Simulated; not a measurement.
All-electron calculation, scalar-relativistic Kohn-Sham, LDA (Slater exchange, Perdew-Wang correlation), spin-polarised, spherical densities, finite nucleus; open shells are filled with parallel spins first (spin-orbit coupling, left out, can overturn this in heavy ions); Fermi nuclear charge, rms radius of each element as measured or else 0.836 A^(1/3) + 0.57 fm. Program: a radial shooting solver on a logarithmic mesh with Libxc functionals. Response by self-consistent Sternheimer equations with the Hartree and adiabatic LDA kernel, the relativistic mass of each level held fixed and spin-orbit coupling left out. For heavy and open-shell atoms this level of theory can miss by tens of per cent. Estimate the static dipole polarisabilities of Xe3+ ([Kr] 4d10 5s2 5p3) and Pa+ ([Rn] 5f2 7s2) and the C6 coefficients of the three pairs.

Answer. alpha = 9.331 and 82.67 bohr^3; C6 = 55.47 (Xe3+-Xe3+), 212.1 (Xe3+-Pa+), 1097 (Pa+-Pa+) hartree bohr^6.

Cost: of two timed runs behind this, the shorter needed 2.2 s of wall time and the longer 3.8 s, on one thread (processor not recorded).
